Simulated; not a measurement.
The gradient vanishes at this geometry of C2H8NSi (charge +1) (point group C2v).

```xyz
12

C     -0.3538    -1.1181    -0.2705
Si     1.3584    -0.2270    -0.2610
C      0.1379     1.1542     0.3120
N     -1.0460     0.1748     0.2010
H     -0.5208    -1.9164     0.4611
H     -0.7655    -1.4279    -1.2374
H      1.9663    -0.0157    -1.5982
H      2.3085    -0.6987     0.7768
H      0.2226     1.5187     1.3418
H     -0.0222     2.0071    -0.3568
H     -1.5298     0.0491     1.0998
H     -1.7557     0.5000    -0.4685
```
Charge +1, spin multiplicity 1.

Question: Is this stationary point a minimum or a saddle point for PBE-D3(BJ)/def2-TZVP, restricted? Give the evidence from the Hessian.

Answer: First-order saddle, 94i cm⁻¹. Harmonic wavenumbers (cm⁻¹): 94i, 444, 452, 523, 620, 730 (the lowest ones). The lowest imaginary mode moves mainly H12, H11, H5, H6, H10. Stepping along it and relaxing lowers the energy by 0.32 kcal/mol: the bonds are kept (that point against this one: another conformation, C–N–C–Si torsions 17° against 0°), and the point group is then Cs (minimum). The finite-difference Hessian keeps the D3 coordination weights fixed. Another start of this set ends 24.5 kcal/mol lower than the final point (CC[SiH]=[NH2+]; C1).
